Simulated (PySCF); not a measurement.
Species: NbCpOBr2, C5H5Br2NbO (singlet state).
Structure used (PBE0-D3(BJ)/def2-SVP), in Å, numbered top down from 1:
```xyz
14
C5H5Br2NbO angstrom
Nb     0.2344    0.0013   -1.3131
C     -1.2463   -0.1046    0.7642
C     -0.5154    1.1016    0.7915
C      0.8707    0.7807    0.8617
C      0.9902   -0.6286    0.8733
C     -0.3195   -1.1748    0.7911
H     -2.3265   -0.1983    0.6587
H     -0.9330    2.1058    0.7452
H      1.6956    1.4923    0.8807
H      1.9218   -1.1921    0.8985
H     -0.5669   -2.2344    0.7535
O      1.8268    0.0030   -1.8816
Br    -0.8237    1.9503   -2.3908
Br    -0.8276   -1.9460   -2.3897
```

Probes without a nucleus sit at each ring's centroid and 1 Å off its mean plane on both sides; NICS is minus the shielding there, NICSzz its component along the normal. Level: GIAO KT2/pcSseg-1 (def2-TZVP on Nb) (PySCF, non-relativistic apart from core potentials, gas phase) on the PBE0-D3(BJ)/def2-SVP geometry, one conformer. Atoms past krypton carry core potentials. Spin–orbit coupling is left out although an atom past zinc is present.

Ring bond lengths (Å): C2–C3 1.411, C3–C4 1.424, C4–C5 1.414, C5–C6 1.421, C6–C2 1.416.

Problem. What do the NICS probes read (ppm)?

Solution. 
```csv
ring,type,NICS(0),"NICS(1), two faces","NICS(1)zz, two faces",rms pucker (Å),"centre to ring atoms, mean (Å)"
C2–C3–C4–C5–C6,5-membered carbocycle,-15.9,-23.9 / -9.4,-0.4 / -24.5,0.01,1.21
```

Problem. What can be read from them?

Solution. 
- C2–C3–C4–C5–C6: mean NICS(1)zz -12.4 ppm, shielded. C2, C3, C4, C5, C6 have four or more neighbours; no verdict on aromaticity is drawn. The two faces differ by 24.1 ppm, so no symmetry operation interchanges them.

Problem. What are the shieldings of the ring atoms and their hydrogens in the same run (means over atoms taken as equivalent)?

Solution. 
```
  atoms                     environment  σ isotropic (ppm)  principal values of the symmetric part, first atom (ppm)
C2 (×5)  carbon bonded to 2 C, Nb and H               74.0                                         14.8, 47.3, 160.1
H7 (×5)              hydrogen on carbon              24.82                                          23.0, 25.1, 27.2
```

Problem. How do the values depend on the level or the medium?

Solution. 
| level | NICS(0), C2–C3–C4–C5–C6 | mean NICS(1)zz, C2–C3–C4–C5–C6 |
| --- | --- | --- |
| KT2/pcSseg-1 (def2-TZVP on Nb), gas | -15.9 | -12.4 |
| PBE0/pcSseg-1 (def2-TZVP on Nb), gas | -16.4 | -13.0 |

The geometry is the same throughout.

Wall times with 14 atoms in the input: PBE0/pcSseg-1 Nb:def2-TZVP NMR shielding, 1.8 min; KT2/pcSseg-1 Nb:def2-TZVP NMR shielding, 2.3 min. They ran on one thread of Arm Neoverse V1. This isn't a like-for-like benchmark. The hosts were shared, so the times are rough.
